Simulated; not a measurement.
The tellurium ion Te15+, configuration [Kr] 4d1.

All-electron calculation, Dirac Kohn-Sham, BLYP, spin-unpolarised, spherical densities, point nucleus; open shells fill j = l - 1/2 first. Program: a radial shooting solver on a logarithmic mesh with Libxc functionals.

Energy parts (eV):
part                       energy
total                 -182753.596
kinetic                193448.313
electron-nucleus      -430750.245
Hartree                 59016.106
exchange-correlation    -4467.769

Orbitals (lengths in bohr, moments of r in powers of bohr; r(max) is where P^2 peaks):
orbital  occ.  eigenvalue (eV)   r(max)      <r>  small-component weight
1s1/2       2        -31970.21  0.01793  0.02781                3.66e-02
2s1/2       2        -5205.888   0.1015   0.1194                7.81e-03
2p1/2       2        -4901.004  0.07793   0.1008                7.83e-03
2p3/2       4        -4626.264  0.08263   0.1063                7.45e-03
3s1/2       2        -1310.123   0.2920   0.3203                2.32e-03
3p1/2       2        -1185.162   0.2782   0.3103                2.26e-03
3p3/2       4        -1133.271   0.2887   0.3215                2.16e-03
3d3/2       4        -914.0653   0.2345   0.2916                2.05e-03
3d5/2       6        -903.1177   0.2375   0.2951                2.02e-03
4s1/2       2        -476.0313   0.6769   0.7125                7.65e-04
4p1/2       2        -430.0460   0.6885   0.7297                7.20e-04
4p3/2       4        -417.7614   0.7083   0.7494                6.94e-04
4d3/2       1        -341.4289   0.7276   0.7848                6.03e-04
4d5/2       0        -339.1007   0.7335   0.7906                5.96e-04
5s1/2       0        -240.8057    1.337    1.343                3.25e-04
5p1/2       0        -222.2910    1.393    1.396                3.06e-04
5p3/2       0        -218.0873    1.425    1.423                2.99e-04

The highest occupied level is 4d3/2 at -341.43 eV. Summed over all electrons, <r^2> = 7.658 bohr^2, which gives a Langevin (diamagnetic) susceptibility term of -6.06 x 10^-6 cm^3/mol. The density falls to 0.001 e/bohr^3 at r = 1.81 bohr. For comparison, the ionisation energy in NIST's Atomic Spectra Database is 354 eV (theoretical). In exact Kohn-Sham theory the highest level is minus the ionisation energy, but local and semilocal functionals leave it too shallow, through self-interaction and a potential that decays too fast; potentials with the right tail come closer.

Beside tabulated values, note that spin-unpolarised runs miss the spin-polarisation part of the exchange energy of open shells.

Time and hardware: the run behind this took 0.16 s of wall time on one thread (processor not recorded).
